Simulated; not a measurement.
Z-matrix (Å, degrees):
```
Si
Si 1 2.3482
Si 1 2.3499 2 109.23
Si 1 2.3502 2 109.28 3 118.73
Si 3 2.3518 1 109.80 2 -59.79
H 5 1.5120 3 108.50 1 179.81
Si 5 2.3479 6 110.49 3 -119.05
H 7 1.5137 5 109.69 6 -62.24
Si 4 2.3525 1 109.76 2 59.92
H 9 1.5120 4 108.38 1 179.87
Si 9 2.3518 10 110.14 4 119.21
H 11 1.5126 9 109.39 10 62.40
Si 4 2.3540 1 109.38 2 -179.96
H 13 1.5122 4 108.37 1 -179.33
Si 3 2.3541 1 110.02 2 59.57
H 15 1.5122 3 107.87 1 -179.69
Si 3 2.3542 1 109.27 2 179.99
H 17 1.5122 3 108.39 1 179.14
Si 4 2.3545 1 109.88 2 -59.62
H 19 1.5123 4 107.92 1 179.63
Si 5 2.3547 6 110.06 3 120.37
H 21 1.5124 5 108.94 6 62.32
Si 1 2.3547 2 109.51 3 -120.59
Si 23 2.3536 1 108.75 2 -179.82
H 24 1.5137 23 108.38 1 179.99
Si 2 2.3550 1 109.50 3 -59.28
H 26 1.5122 2 108.15 1 -179.97
Si 2 2.3551 1 109.15 3 -178.75
H 28 1.5122 2 108.15 1 -179.78
Si 19 2.3552 20 109.66 4 -119.65
H 30 1.5122 19 109.31 20 -62.18
Si 9 2.3556 10 109.88 4 -119.94
H 32 1.5123 9 109.03 10 -62.60
Si 32 2.3555 33 110.32 28 121.02
H 34 1.5094 32 110.06 33 -59.75
H 34 1.5094 35 108.33 32 -120.25
Si 26 2.3556 27 109.50 2 119.93
H 37 1.5123 26 109.06 27 62.17
Si 34 2.3556 35 109.89 36 -120.21
H 39 1.5124 34 110.32 35 59.56
Si 21 2.3559 22 110.24 5 120.13
H 41 1.5094 21 110.21 22 60.57
H 41 1.5094 42 108.30 37 -120.22
Si 17 2.3562 18 109.63 3 -119.58
H 44 1.5123 17 109.14 18 -61.88
Si 2 2.3563 1 108.75 3 60.90
H 46 1.5125 2 108.12 1 179.15
Si 24 2.3566 25 109.46 23 119.92
H 48 1.5124 24 109.08 25 61.28
Si 48 2.3567 49 110.27 24 120.85
H 50 1.5094 48 109.77 49 58.54
H 50 1.5098 51 108.24 48 119.83
Si 30 2.3567 31 110.26 19 -120.87
H 53 1.5095 30 109.86 31 59.36
H 53 1.5095 54 108.26 44 -119.88
Si 17 2.3572 18 109.39 3 119.49
H 56 1.5124 17 109.11 18 62.04
Si 56 2.3563 57 110.26 24 -121.21
H 58 1.5092 56 109.91 57 -58.19
H 58 1.5109 59 107.91 56 -119.65
Si 11 2.3575 12 108.66 9 -119.28
H 61 1.5099 11 107.03 12 -60.62
Si 61 2.3549 62 109.99 11 -119.70
H 63 1.5124 61 109.16 62 58.89
Si 63 2.3569 64 110.44 28 -117.01
H 65 1.5050 63 111.95 64 -49.49
H 65 1.5118 66 107.86 63 -117.72
Si 23 2.3581 24 109.14 25 -60.67
C 68 1.9318 23 111.18 24 56.68
H 69 1.1114 68 106.33 23 175.07
H 69 1.1118 70 107.76 68 -113.75
C 69 1.4937 70 112.21 71 -123.39
C 72 1.3475 69 125.65 70 -19.71
H 73 1.1008 72 121.46 69 -177.65
H 73 1.1035 74 117.09 72 179.90
H 72 1.1054 73 118.67 74 -0.22
Si 68 2.3564 69 111.43 70 54.33
H 77 1.5139 68 108.96 69 -57.63
```
Charge 0, spin multiplicity 1.

Estimate the HOMO, HOMO–LUMO gap, dipole moment, total energy and LUMO that the program with PBE0-D3(BJ)/def2-SVP // PBE-D3(BJ)/def2-SVP returns for this input.


The HOMO is -6.90 eV and the HOMO–LUMO gap comes out as 5.12 eV. The dipole moment is 0.185 e·Å and the total energy is -10263.9128 Ha. The LUMO is -1.78 eV.
